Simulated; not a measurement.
Born–Oppenheimer molecular dynamics of BClH$_{3}$OSi (7 atoms, charge 1, multiplicity 1). It starts from a relaxed structure.

Theory: RKS B3LYP/6-31G.

| Quantity | Value |
| --- | --- |
| ensemble | NVE (velocity Verlet) |
| time step | 0.5 fs |
| steps asked | 266 |
| starting velocities drawn for | 700 K |
| seed | 726192 |

Frames 1 fs apart, positions in Å, forces in eV/Å.

Velocities at 25 fs (Å/ps):

```
O 0.43 8.49 0.27
B -0.78 -15.15 3.48
Si 3.28 0.64 2.23
Cl -2.47 -0.09 -2.51
H 4.84 17.96 -11.26
H -17.61 -8.43 -15.42
H 9.80 3.41 11.25
```

```xyz
7
Properties=species:S:1:pos:R:3:forces:R:3 time_fs=25 energy_less_start_eV=0.142 T=481
O -0.073 -1.576 -0.273 -0.52 -0.60 -0.64
B -0.502 -0.378 -0.631 -0.37 1.79 -0.17
Si 0.346 1.204 0.543 0.23 -0.61 0.36
Cl 1.563 0.471 2.164 -0.29 0.42 -0.40
H -0.476 -2.324 -0.781 0.45 -0.27 0.45
H -1.292 0.034 -1.447 0.38 -0.53 0.32
H 0.206 2.708 0.530 0.12 -0.19 0.08
7
Properties=species:S:1:pos:R:3:forces:R:3 time_fs=26 energy_less_start_eV=0.196 T=397
O -0.073 -1.567 -0.273 -0.17 -1.45 -0.37
B -0.503 -0.392 -0.628 -0.95 3.04 -0.70
Si 0.350 1.204 0.545 0.12 -0.58 0.26
Cl 1.561 0.471 2.161 -0.22 0.38 -0.31
H -0.469 -2.307 -0.790 0.42 -0.52 0.41
H -1.308 0.023 -1.461 0.69 -0.67 0.64
H 0.216 2.711 0.542 0.11 -0.20 0.06
7
Properties=species:S:1:pos:R:3:forces:R:3 time_fs=27 energy_less_start_eV=0.252 T=312
O -0.073 -1.560 -0.273 0.21 -2.19 -0.07
B -0.505 -0.404 -0.625 -1.36 4.05 -1.06
Si 0.353 1.205 0.547 0.02 -0.56 0.17
Cl 1.558 0.471 2.158 -0.15 0.33 -0.22
H -0.458 -2.296 -0.795 0.36 -0.75 0.35
H -1.317 0.006 -1.468 0.81 -0.68 0.79
H 0.228 2.711 0.554 0.10 -0.19 0.05
7
Properties=species:S:1:pos:R:3:forces:R:3 time_fs=28 energy_less_start_eV=0.281 T=267
O -0.072 -1.554 -0.273 0.54 -2.77 0.18
B -0.508 -0.412 -0.623 -1.55 4.68 -1.20
Si 0.356 1.205 0.550 -0.08 -0.56 0.07
Cl 1.556 0.471 2.156 -0.08 0.28 -0.14
H -0.444 -2.292 -0.797 0.32 -0.88 0.30
H -1.318 -0.018 -1.468 0.76 -0.59 0.75
H 0.240 2.710 0.567 0.10 -0.16 0.03
7
Properties=species:S:1:pos:R:3:forces:R:3 time_fs=29 energy_less_start_eV=0.272 T=281
O -0.072 -1.550 -0.273 0.74 -3.11 0.32
B -0.513 -0.415 -0.623 -1.45 4.80 -1.08
Si 0.360 1.205 0.552 -0.18 -0.57 -0.03
Cl 1.553 0.472 2.153 -0.01 0.22 -0.05
H -0.426 -2.296 -0.796 0.30 -0.86 0.31
H -1.312 -0.048 -1.461 0.52 -0.38 0.51
H 0.253 2.707 0.580 0.09 -0.10 0.01
7
Properties=species:S:1:pos:R:3:forces:R:3 time_fs=30 energy_less_start_eV=0.237 T=334
O -0.071 -1.547 -0.273 0.80 -3.17 0.33
B -0.518 -0.415 -0.623 -1.04 4.38 -0.68
Si 0.363 1.205 0.555 -0.28 -0.59 -0.12
Cl 1.550 0.472 2.150 0.06 0.16 0.03
H -0.406 -2.308 -0.792 0.31 -0.68 0.37
H -1.301 -0.081 -1.449 0.08 -0.07 0.08
H 0.268 2.704 0.593 0.07 -0.04 0.00
7
Properties=species:S:1:pos:R:3:forces:R:3 time_fs=31 energy_less_start_eV=0.204 T=385
O -0.069 -1.546 -0.273 0.74 -2.93 0.24
B -0.525 -0.411 -0.624 -0.37 3.54 -0.06
Si 0.366 1.204 0.557 -0.38 -0.61 -0.22
Cl 1.548 0.472 2.147 0.12 0.10 0.11
H -0.382 -2.327 -0.784 0.32 -0.39 0.45
H -1.290 -0.115 -1.437 -0.48 0.28 -0.49
H 0.282 2.699 0.606 0.06 0.03 -0.02
7
Properties=species:S:1:pos:R:3:forces:R:3 time_fs=32 energy_less_start_eV=0.184 T=416
O -0.067 -1.548 -0.272 0.61 -2.44 0.13
B -0.532 -0.403 -0.625 0.35 2.47 0.57
Si 0.369 1.204 0.560 -0.48 -0.62 -0.31
Cl 1.545 0.473 2.145 0.18 0.03 0.18
H -0.356 -2.349 -0.772 0.30 -0.09 0.49
H -1.283 -0.146 -1.429 -1.00 0.58 -1.02
H 0.298 2.696 0.619 0.04 0.08 -0.05
7
Properties=species:S:1:pos:R:3:forces:R:3 time_fs=33 energy_less_start_eV=0.164 T=449
O -0.065 -1.550 -0.272 0.47 -1.75 0.05
B -0.539 -0.394 -0.625 0.83 1.41 0.93
Si 0.372 1.203 0.562 -0.57 -0.61 -0.40
Cl 1.543 0.473 2.142 0.25 -0.04 0.26
H -0.327 -2.373 -0.755 0.23 0.14 0.47
H -1.286 -0.171 -1.430 -1.23 0.73 -1.24
H 0.314 2.693 0.631 0.02 0.11 -0.08
7
Properties=species:S:1:pos:R:3:forces:R:3 time_fs=34 energy_less_start_eV=0.130 T=500
O -0.062 -1.554 -0.271 0.34 -0.93 0.03
B -0.545 -0.383 -0.625 0.90 0.48 0.84
Si 0.375 1.202 0.564 -0.65 -0.57 -0.48
Cl 1.540 0.473 2.139 0.31 -0.10 0.34
H -0.295 -2.395 -0.734 0.11 0.26 0.37
H -1.300 -0.190 -1.444 -1.02 0.74 -1.00
H 0.330 2.691 0.642 0.01 0.12 -0.11
7
Properties=species:S:1:pos:R:3:forces:R:3 time_fs=35 energy_less_start_eV=0.106 T=537
O -0.059 -1.558 -0.271 0.24 -0.03 0.06
B -0.550 -0.371 -0.623 0.64 -0.32 0.39
Si 0.377 1.200 0.566 -0.71 -0.50 -0.54
Cl 1.538 0.474 2.137 0.37 -0.17 0.42
H -0.263 -2.414 -0.710 -0.02 0.25 0.22
H -1.323 -0.202 -1.466 -0.50 0.66 -0.41
H 0.346 2.690 0.653 -0.02 0.10 -0.14
7
Properties=species:S:1:pos:R:3:forces:R:3 time_fs=36 energy_less_start_eV=0.121 T=513
O -0.056 -1.562 -0.270 0.13 0.86 0.12
B -0.554 -0.360 -0.622 0.28 -1.02 -0.16
Si 0.379 1.199 0.568 -0.76 -0.40 -0.60
Cl 1.535 0.474 2.135 0.43 -0.23 0.50
H -0.230 -2.432 -0.683 -0.15 0.16 0.04
H -1.351 -0.207 -1.493 0.10 0.57 0.26
H 0.362 2.690 0.662 -0.04 0.07 -0.17
```

Of the whole run (133 fs, mean temperature of the second half 331 K): The conserved energy stayed within 0.28 meV per atom of its start (net change -0.037 meV per atom), so the integration is sound. Over the second half the temperature averaged 0.47 of the 700 K drawn at the start: a run that starts near a minimum puts about half its kinetic energy into the potential. A run of 0.13 ps of so small a system gives no equilibrium averages. Limits of this set-up: no polarisation functions.

The run took 6.4 min on 1 thread of Arm Neoverse V2, on a shared host, peak memory 0.093 GiB.
